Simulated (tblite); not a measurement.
C7H13O2P.
Structure used (GFN2-xTB), in Å, numbered top down from 1:
```
atom  x, y, z in Å
C1     4.060    0.441    1.219
C2     2.927    0.700    0.922
P3     1.230    1.127    0.575
O4     0.525    1.713    1.721
O5     1.369    2.180   -0.638
C6     0.613   -0.394   -0.236
C7    -0.912   -0.514   -0.327
C8    -1.483   -0.790    1.064
C9    -1.253   -1.675   -1.267
C10   -1.503    0.781   -0.879
H11    5.057    0.208    1.460
H12    1.131    3.050   -0.311
H13    1.025   -1.238    0.323
H14    1.063   -0.400   -1.231
H15   -1.189   -0.005    1.753
H16   -1.119   -1.742    1.447
H17   -2.570   -0.830    1.025
H18   -0.796   -2.599   -0.920
H19   -2.329   -1.822   -1.309
H20   -0.896   -1.471   -2.275
H21   -2.575    0.673   -1.030
H22   -1.045    1.039   -1.832
H23   -1.337    1.595   -0.176
```

Computed values, GFN2-xTB/tblite, gas phase, harmonic and unscaled. The method is semi-empirical: single wavenumbers can be off by several per cent or more. One conformer, not necessarily the lowest.

Harmonic wavenumbers (cm⁻¹): 53.0, 75.9, 96.5, 133.0, 160.7, 198.0, 210.7, 239.7, 259.9, 267.2, 275.6, 291.0, 337.3, 359.4, 387.2, 396.7, 411.9, 437.2, 486.7, 665.3, 672.2, 677.4, 738.7, 778.0, 813.0, 831.0, 889.5, 961.9, 965.9, 968.2, 974.3, 1027.5, 1039.7, 1094.5, 1193.0, 1251.5, 1267.4, 1282.8, 1287.9, 1404.1, 1409.0, 1423.9, 1434.4, 1487.2, 1488.9, 1493.4, 1505.5, 1507.0, 1509.6, 2219.4, 2950.3, 2965.5, 3020.2, 3024.0, 3025.0, 3028.4, 3031.8, 3033.7, 3038.7, 3040.9, 3065.7, 3362.8, 3581.3.

A = 1927, B = 736.3, C = 691.9 MHz; mass 160.065 u (most abundant isotopes); point group C1, symmetry number 1.

What is the zero-point energy?

Half the sum of the wavenumbers: 40754 cm⁻¹ = 116.52 kcal/mol.

Give the ideal-gas entropy at 298.15 K and 1 bar in the rigid-rotor, harmonic-oscillator model (classical rotation).

Translation 41.15, rotation 30.17, vibration 39.74: S = 111.1 cal/(mol K).

And Cp and H(298.15 K) − H(0)?

Cp = 50.42 cal/(mol K), of which vibrations give 42.47 (their classical limit is 63 R = 125.2); H(298.15 K) − H(0) = 8.89 kcal/mol without the zero-point energy, 6.52 from vibrations.

How do the functions run with temperature in this model?

| T (K) | S (cal/(mol K)) | Cp (cal/(mol K)) | H − H(0) (kcal/mol) | G − H(0) (kcal/mol) | ln q(vib) |
| --- | --- | --- | --- | --- | --- |
| 50 | 60.2 | 13.8 | 0.50 | -2.51 | 0.47 |
| 100 | 72.6 | 23.1 | 1.42 | -5.83 | 1.84 |
| 373.15 | 123.3 | 58.9 | 12.99 | -33.02 | 11.74 |
| 500 | 142.3 | 71.1 | 21.27 | -49.89 | 16.25 |
| 750 | 174.7 | 88.3 | 41.36 | -89.64 | 24.57 |
| 1000 | 201.8 | 99.9 | 64.97 | -136.79 | 32.10 |

q(vib) and H(0) count from the zero-point level.

What must be added to the electronic energy to get the Gibbs energy at 298.15 K and 1 bar?

ZPE + [H(298.15 K) − H(0)] − T·S = 116.52 + 8.89 − 33.11 = 92.30 kcal/mol.

Hindered rotation and anharmonicity are outside this model. Other conformers, if any are populated, would add a mixing term that is left out. The structure is chiral; the term R ln 2 for an equal mix with its mirror image is left out.
